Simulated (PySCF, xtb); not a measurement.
Se(I)(SMe) (CH3ISSe), SMILES CS[Se]I. One conformer was computed; it need not be the lowest.

Harmonic wavenumbers (cm⁻¹) from GFN2-xTB in xtb at its own minimum, in rising order: 58, 113, 141, 196, 243, 392, 694, 936, 939, 1315, 1437, 1444, 3028, 3039, 3061.

Task: What does PBE-D3(BJ)/def2-SVP run with PySCF give at its own minimum? (The exact figures need the calculation; the answer reports its results.)

Result: 65, 119, 154, 209, 214, 401, 671, 916, 923, 1265, 1378, 1393, 2976, 3088, 3106. Paired by order, the mean absolute difference is 29 cm⁻¹ and the zero-point energies are 24.4 and 24.1 kcal/mol.
